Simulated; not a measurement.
**A relaxation, step by step**

CH$_{5}$Cl$_{3}$Si, singlet, PBE0-D4/def2-TZVP. Settings:

```yaml
hamiltonian: {xc: pbe0, dispersion: d4}
relax: {f_tol: 0.005, max_steps: 200}
```

Start, a step off a saddle point along its unstable mode:

Si1  (-0.445, 0.721, 0.004)
H2  (-1.424, -0.680, -0.436)
Cl3  (-1.016, 1.395, -1.865)
Cl4  (-1.807, 0.874, 1.550)
Cl5  (0.879, 2.192, 0.535)
H6  (-0.699, -0.921, -0.303)
C7  (0.890, -0.727, 0.097)
H8  (1.641, -0.388, -0.610)
H9  (0.751, -1.814, -0.097)
H10  (1.230, -0.651, 1.125)
(Å)

| step | energy less the last (meV) | largest force component (eV/Å) |
| --- | --- | --- |
| 1 | 2194.6 | 1.852 |
| 3 | 1016.0 | 1.692 |
| 5 | 351.1 | 0.333 |
| 7 | 116.2 | 0.504 |
| 9 | 24.7 | 0.179 |
| 11 | 4.4 | 0.018 |
| 13 | 2.3 | 0.044 |
| 15 | 1.4 | 0.016 |
| 17 | 0.5 | 0.005 |
| 19 (rejected trial) | 1.2 | 0.230 |
| 21 | 0.2 | 0.003 |
| 23 | 0.1 | 0.025 |
| 25 | 0.0 | 0.021 |
| 27 | 0.0 | 0.000 |
| 28 | 0.0 | 0.004 |

Step 13, positions (Å) and forces (eV/Å):

```csv
atom,x,y,z,Fx,Fy,Fz
Si1,0.100,1.106,0.189,0.010,0.002,0.005
H2,-2.270,-1.465,-0.872,0.022,-0.044,0.015
Cl3,-0.685,1.444,-1.662,-0.004,0.002,-0.001
Cl4,-1.439,0.941,1.515,0.002,0.004,0.001
Cl5,1.223,2.726,0.713,-0.003,0.002,-0.002
H6,-2.059,-2.141,-0.631,-0.025,0.037,-0.020
C7,1.127,-0.421,0.188,-0.006,-0.004,-0.001
H8,1.951,-0.315,-0.521,0.000,0.001,0.001
H9,0.516,-1.277,-0.103,0.004,-0.001,0.001
H10,1.536,-0.597,1.184,0.002,0.001,0.001
```

Step 17, positions (Å) and forces (eV/Å):

```json
{"atom": "Si1", "x": "0.105", "y": "1.110", "z": "0.202", "Fx": "-0.001", "Fy": "0.002", "Fz": "0.000"}
{"atom": "H2", "x": "-2.210", "y": "-1.472", "z": "-0.923", "Fx": "0.002", "Fy": "-0.001", "Fz": "-0.002"}
{"atom": "Cl3", "x": "-0.715", "y": "1.423", "z": "-1.640", "Fx": "-0.001", "Fy": "-0.002", "Fz": "0.005"}
{"atom": "Cl4", "x": "-1.410", "y": "0.960", "z": "1.557", "Fx": "0.002", "Fy": "0.000", "Fz": "-0.002"}
{"atom": "Cl5", "x": "1.233", "y": "2.740", "z": "0.682", "Fx": "0.000", "Fy": "0.000", "Fz": "-0.001"}
{"atom": "H6", "x": "-2.164", "y": "-2.176", "z": "-0.680", "Fx": "-0.003", "Fy": "0.000", "Fz": "-0.001"}
{"atom": "C7", "x": "1.134", "y": "-0.415", "z": "0.201", "Fx": "-0.001", "Fy": "0.002", "Fz": "0.000"}
{"atom": "H8", "x": "1.947", "y": "-0.315", "z": "-0.521", "Fx": "0.000", "Fy": "-0.002", "Fz": "-0.001"}
{"atom": "H9", "x": "0.521", "y": "-1.276", "z": "-0.071", "Fx": "0.001", "Fy": "-0.001", "Fz": "0.001"}
{"atom": "H10", "x": "1.559", "y": "-0.579", "z": "1.193", "Fx": "0.001", "Fy": "0.000", "Fz": "0.001"}
```

Step 21, positions (Å) and forces (eV/Å):

```tsv
atom	x	y	z	Fx	Fy	Fz
Si1	0.106	1.109	0.207	0.001	0.001	0.001
H2	-2.198	-1.470	-0.954	0.001	-0.001	-0.001
Cl3	-0.732	1.405	-1.630	-0.002	-0.001	0.002
Cl4	-1.397	0.962	1.577	0.000	0.000	-0.001
Cl5	1.231	2.746	0.665	0.001	0.000	0.000
H6	-2.192	-2.172	-0.700	-0.001	0.002	0.000
C7	1.139	-0.414	0.209	-0.002	-0.003	-0.001
H8	1.942	-0.320	-0.525	-0.002	-0.001	0.002
H9	0.524	-1.279	-0.046	0.003	0.002	0.002
H10	1.577	-0.567	1.197	0.000	0.001	-0.002
```

Last step (28):

```csv
atom,x (Å),y (Å),z (Å)
Si1,0.1027,1.1057,0.2177
H2,-2.1588,-1.4833,-1.0413
Cl3,-0.7663,1.3809,-1.6077
Cl4,-1.3762,0.9720,1.6138
Cl5,1.2330,2.7497,0.6378
H6,-2.2219,-2.1436,-0.6983
C7,1.1396,-0.4147,0.2192
H8,1.9265,-0.3301,-0.5330
H9,0.5220,-1.2856,-0.0085
H10,1.5994,-0.5511,1.2001
```

Hardware: 8 CPU threads of an Intel Xeon, shared host. Wall time 3 min; peak host memory 0.72 GiB.
